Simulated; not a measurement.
`C[O][Sn]([F])([F])[F]` + `CNC` → `C[N](C)[Sn]([F])([F])[F]` + CH₃OH at 700 K and 1 bar (ligand exchange at the Sn–O bond).

Computed with an electronic-structure code on PBE0-D4/def2-TZVP structures; ΔE is electronic, products minus reactants. CBS: MP2 limit from def2 TZ/QZ plus the TZ coupled-cluster correction, frozen cores. This one scheme is used for every species. Elements past krypton have def2 core potentials. For Sn outer-core shells are correlated without core-valence functions, which leaves a few kJ/mol of doubt a bond. Each species was taken in one conformer, which may not be the lowest.

```tsv
species	CCSD(T)/CBS energy (Eh)	H − E (kJ/mol)	S (J/(mol·K))
`C[O][Sn]([F])([F])[F]`	-628.53137	206.8	520.3
`CNC`	-135.00321	296.9	352.4
`C[N](C)[Sn]([F])([F])[F]`	-647.91583	333.0	578.8
CH₃OH	-115.61712	170.8	288.5
```

H − E and S are ideal-gas, rigid-rotor, harmonic terms from PBE0-D4/def2-TZVP, for one conformer and one mirror image of each species. 1 Eh = 2625.50 kJ/mol, R = 8.31446 J/(mol·K).

Q: By hand: ΔE, ΔH, ΔS and ΔG.

A: ΔE = (-647.91583) + (-115.61712) − (-628.53137) − (-135.00321) = 0.00163 Eh = 4.3 kJ/mol. Δ(H − E) = 333.0 + 170.8 − 206.8 − 296.9 = 0.1, so ΔH = 4.4 kJ/mol. ΔS = 578.8 + 288.5 − 520.3 − 352.4 = -5.4 J/(mol·K). ΔG = 4.4 − 700 × (-5.4)/1000 = 8.2 kJ/mol.

Q: By hand: the equilibrium constant, and the temperature at which ΔG would vanish if ΔH and ΔS stayed fixed.

A: log₁₀ K = −ΔG/(RT ln 10) = -0.6. ΔH and −TΔS have one sign here, so there is no such temperature.

TΔS isn't small against ΔH here. A doubt of 5 kJ/mol in ΔE shifts log₁₀ K by 0.4 here. Other conformers and mirror images would add mixing entropy, several J/(mol·K) or more a flexible species. Modes under 60 cm⁻¹, often nearly free rotors, make the harmonic entropy too high. These are equilibria of isolated gas molecules and say nothing of rates. Largest T1 diagnostic: 0.015 (customary marks: 0.02 for closed shells, 0.045 for open ones).

ΔS is within the doubt of such terms, so its sign, and with it that verdict, could turn.

Wall times of runs on species here (6 to 13 atoms): PBE0-D4/def2-TZVP relaxation (4 runs), 6 to 25 s each on 2 to 4 threads, plus one NVIDIA H100 GPU for one of the runs; PBE0-D4/def2-TZVP vibrational analysis (4 runs), 29 s to 2.4 min each on 2 to 4 threads, plus one NVIDIA H100 GPU for one of the runs. The processor was AMD EPYC 7R13 (where recorded). Some hosts and some GPUs were shared, so the times are rough. The program was a development build.
